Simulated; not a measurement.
Input:

Input:
```yaml
crystal:
  periodic: [false, false, false]
  atoms:
    - {symbol: C, position_ang: [2.48980823, -0.53826905, 0.13729402]}
    - {symbol: C, position_ang: [1.10549500, -0.02147942, -0.13432718]}
    - {symbol: C, position_ang: [0.69728923, 1.08718539, -0.83067270]}
    - {symbol: C, position_ang: [-0.70853718, 1.14520707, -0.72302588]}
    - {symbol: C, position_ang: [-1.11368147, 0.09280180, 0.00788299]}
    - {symbol: N, position_ang: [0.00892779, -0.62548859, 0.38359135]}
    - {symbol: C, position_ang: [-2.51133345, -0.34106485, 0.49132809]}
    - {symbol: H, position_ang: [2.54808611, -1.56375950, -0.26679949]}
    - {symbol: H, position_ang: [2.72428534, -0.53567155, 1.16751820]}
    - {symbol: H, position_ang: [3.19896345, 0.10624322, -0.39470524]}
    - {symbol: H, position_ang: [1.30611989, 1.82563694, -1.33232461]}
    - {symbol: H, position_ang: [-1.37130066, 1.89023310, -1.19441947]}
    - {symbol: H, position_ang: [0.01199343, -1.46514985, 0.97220768]}
    - {symbol: H, position_ang: [-2.68627160, -1.35474297, 0.12454812]}
    - {symbol: H, position_ang: [-3.21077480, 0.33306058, 0.06270022]}
    - {symbol: H, position_ang: [-2.51000162, -0.29483800, 1.59632696]}
basis:
  gaussian:
    orbitals: def2-TZVP
hamiltonian:
  xc: b3lyp
  dispersion: d3bj
relax: {f_tol: 0.002, max_steps: 150}
```

**Question.** Which total energy does the run end on?

**Answer.** -288.94314 Eh (B3LYP-D3(BJ)/def2-TZVP). The basis has 271 functions.
